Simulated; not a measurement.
Harmonic frequencies (cm⁻¹) at PBE0-D4/def2-TZVP from the program: 38, 51, 111, 240, 321, 379, 457, 502, 573, 587, 657, 678, 778, 877, 926, 988, 1177, 1350, 1903, 1914, 2179, 2199, 2539, 3851.

Each molecule was computed in one conformer, which needn't be the lowest.

(1) Which molecule is it?
A. `[BH2][GeH2][CH3]`
B. `[BH2][AlH][O][SiH3]`
C. `[AlH2][BH]O[SiH3]`
D. `OB[SiH2][AlH2]`

## Answers

(1) D.

Wall-clock times of runs on species here: PBE0-D4/def2-TZVP vibrational analysis (4 runs), 63 s to 2.2 min each. They ran on 2 threads of various AMD EPYC, Arm Neoverse and Intel Xeon processors. Shared hosts; development build.
